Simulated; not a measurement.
Values are calculated unless marked as measured or tabulated.
Species: Xe V. Configuration: [Kr] 4d10 5s2 5p2. Code: a radial shooting solver on a logarithmic mesh with Libxc functionals. Model: Dirac Kohn-Sham, PBE, spin-unpolarised, spherical densities, finite nucleus; open shells are shared between the two j in proportion to 2j + 1; Fermi nuclear charge, rms radius 4.7859 fm.

Radial electron density D(r) = 4 pi r^2 rho(r):

r (bohr)  D(r) (e/bohr)
0.003761          17.93
0.004976          26.31
0.006584          37.02
0.008711          49.30
0.01153           61.17
0.01525           69.45
0.02002           71.24
0.02649           66.86
0.03505           62.23
0.04637           66.51
0.06135           81.00
0.08118           91.07
0.1074            81.82
0.1421            66.42
0.188             70.00
0.2488            76.44
0.3292            54.19
0.4356            28.12
0.5763            27.71
0.7625            28.11
1.009             16.16
1.335             7.071
1.766             3.736
2.337             1.586
3.092            0.3311
4.091           0.02647
5.413         0.0006028

D(r) has 4 maxima, at r = 0.0188, 0.0825, 0.235, 0.676 bohr, and minima at 0.0365, 0.155, 0.495 bohr, inside which lie 2.02, 11.18, 29.02 electrons.

Timing: the run behind this needed 0.1 s on one thread (processor not recorded).
